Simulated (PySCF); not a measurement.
Match the calculated data to a structure.

All candidates are C5H9F3Ge.

* Dipole: 2.29 D [B3LYP/def2-SVPD]
* Valence photoelectron: vertical ionisation energy: 10.03 eV [ΔSCF B3LYP/def2-SVPD]
* Rotational structure: rotational constants A, B, C: 3.268, 0.452, 0.436 GHz [PBE0-D3(BJ)/def2-SVP]
* 13C NMR: chemical shifts (computed TMS as zero) by class: 136.3 (1 C), 48.2 (1 C), 35.9 (1 C), 25.7 (2 C) ppm [GIAO PBE/pcSseg-1]
* Polarisability: 92.4 au [B3LYP/def2-SVPD]
* Triplet: lowest triplet excitation (Tamm–Dancoff): 6.16 eV [TDA B3LYP/def2-SVPD]
* NMR, other nuclei: isotropic shieldings of nuclei other than C and H, by class: 242 (3 F), 1414 (1 Ge) ppm [GIAO PBE/pcSseg-1]
* 1H NMR: chemical shifts (computed TMS as zero) by class: 4.81 (1 H), 4.69 (1 H), 2.83 (1 H), 1.78 (2 H), 1.74 (2 H), 1.36 (2 H) ppm [GIAO PBE/pcSseg-1]
* XPS: C1s 290.1 (×2), C1s 291.0, C1s 291.4, C1s 298.0, F1s 693.7 (×3) eV [ΔSCF SCAN, pcX-2 on the ionised atom, pcseg-1 elsewhere, spin-free X2C]
* UV, strongest line: among the 10 lowest singlet transitions: S6 at 7.67 eV (162 nm, f = 0.242) [TDDFT B3LYP/def2-SVPD]

Gas-phase values; electronic properties from PySCF, density fitting. Levels stand in brackets. One conformer (not necessarily the lowest) at the PBE0-D3(BJ)/def2-SVP geometry, without solvent, vibrations or thermal averaging. The calculation (core ionisation apart) is non-relativistic and has no spin–orbit coupling, an omission that weighs most on germanium. NMR values are class means; diastereotopic atoms form classes of their own.

Task: Which candidate is it?
A. `FC(F)(F)[C@@H]1C[CH2][GeH2][CH2]1`
B. `CC1(C(F)(F)F)[CH2][GeH2][CH2]1`
C. `FC(F)(F)[C@@H]1CC[CH2][GeH2]1`
D. `FC(F)(F)CC1[CH2][GeH2][CH2]1`

Result: D. It is `FC(F)(F)CC1[CH2][GeH2][CH2]1`. Numbering: `[F:1][C:2]([F:3])([F:4])[CH2:5][CH:6]1[CH2:7][GeH2:8][CH2:9]1`. 5 carbons fall into 4 classes; from least to most shielded: CF3 carbon [C2] (136.3 ppm), chain CH2 carbon [C5] (48.2 ppm), four-membered-ring carbon [C6] (35.9 ppm), ring sp3 carbon bound to germanium [C7/C9] (25.7 ppm, 2 C). Hydrogen classes from least to most shielded: 1 H on a germanium bonded to 2 C and 2 H, Ge8 (4.81 ppm), 1 H on a germanium bonded to 2 C and 2 H, Ge8 (4.69 ppm), 1 H on a four-membered-ring carbon, C6 (2.83 ppm), 2 H on a chain CH2 carbon, C5 (1.78 ppm), 2 H on 2 like atoms (sp3 carbon bound to germanium), C7/C9 (1.74 ppm), 2 H on 2 like atoms (sp3 carbon bound to germanium), C7/C9 (1.36 ppm). The other shieldings belong to: 242 ppm, fluorine of a CF3 group [F1/F3/F4]; 1414 ppm, germanium bonded to 2 C and 2 H [Ge8]. The core levels belong to: C1s 290.1 eV, sp3 carbon bound to germanium [C7/C9]; C1s 291.0 eV, four-membered-ring carbon [C6]; C1s 291.4 eV, chain CH2 carbon [C5]; C1s 298.0 eV, CF3 carbon [C2]; F1s 693.7 eV, fluorine of a CF3 group [F1/F3/F4]. One atom of each topological class was ionised and stands for its class. No core level of Ge was computed. The optimised geometry has point group C1 and is an asymmetric top. NMR values of atoms bound to Ge lack the spin–orbit term that these neighbours bring.

The others, at the same levels:
- `FC(F)(F)[C@@H]1CC[CH2][GeH2]1` fails: it has 5 carbon classes against 4; its computed 13C shifts are 140.3 (1 C), 35.5 (1 C), 33.5 (1 C), 31.0 (1 C), 13.3 (1 C) ppm, core binding energies are C1s 290.3, C1s 290.7, C1s 290.8, C1s 290.9, C1s 297.8, F1s 693.5 (×3) eV and 1H shifts are 4.55 (1 H), 4.40 (1 H), 2.28 (1 H), 2.08 (1 H), 1.96 (1 H), 1.67 (1 H), 1.35 (1 H), 1.21 (1 H), 0.80 (1 H) ppm.
- `FC(F)(F)[C@@H]1C[CH2][GeH2][CH2]1` fails: it has 5 carbon classes against 4; its computed 13C shifts are 138.6 (1 C), 50.8 (1 C), 32.6 (1 C), 12.3 (1 C), 12.1 (1 C) ppm, core binding energies are C1s 290.3, C1s 290.4, C1s 290.9, C1s 291.4, C1s 297.8, F1s 693.7 (×3) eV and 1H shifts are 4.39 (1 H), 4.36 (1 H), 2.19 (1 H), 1.83 (1 H), 1.35 (1 H), 1.34 (1 H), 1.23 (1 H), 0.91 (1 H), 0.88 (1 H) ppm.
- `CC1(C(F)(F)F)[CH2][GeH2][CH2]1` fails: its computed 13C shifts are 141.2 (1 C), 50.8 (1 C), 28.6 (1 C), 26.2 (2 C) ppm, 1H shifts are 4.79 (1 H), 4.68 (1 H), 2.01 (2 H), 1.58 (2 H), 1.28 (3 H) ppm and static isotropic polarisability is 90.6 au (against 92.4 au).

Each candidate is one conformer, not necessarily the lowest. The conformers computed, where there is a choice (atom-mapped SMILES and torsion angles):
- `[F:1][C:2]([F:3])([F:4])[CH2:5][CH:6]1[CH2:7][GeH2:8][CH2:9]1`: F1–C2–C5–C6 -63°, C2–C5–C6–C7 68°
- `[CH3:1][C:2]1([C:3]([F:4])([F:5])[F:6])[CH2:7][GeH2:8][CH2:9]1`: C1–C2–C3–F4 -60°

The conformers of `FC(F)(F)[C@@H]1CC[CH2][GeH2]1` and `FC(F)(F)[C@@H]1C[CH2][GeH2][CH2]1` aren't listed.

Time and hardware: 10 timed runs behind this (inputs of 18 atoms) took 49 s to 14 min of wall time each (median 1.9 min), on one thread of various Arm Neoverse processors. Of these: PBE/pcSseg-1 NMR shielding (4 runs), 49 to 93 s each; PBE0-D3(BJ)/def2-SVP geometry optimisation, 7.4 min; TDDFT B3LYP/def2-SVPD (2 runs), 6.7 to 14 min each. This isn't a like-for-like benchmark. The hosts were shared with other jobs.
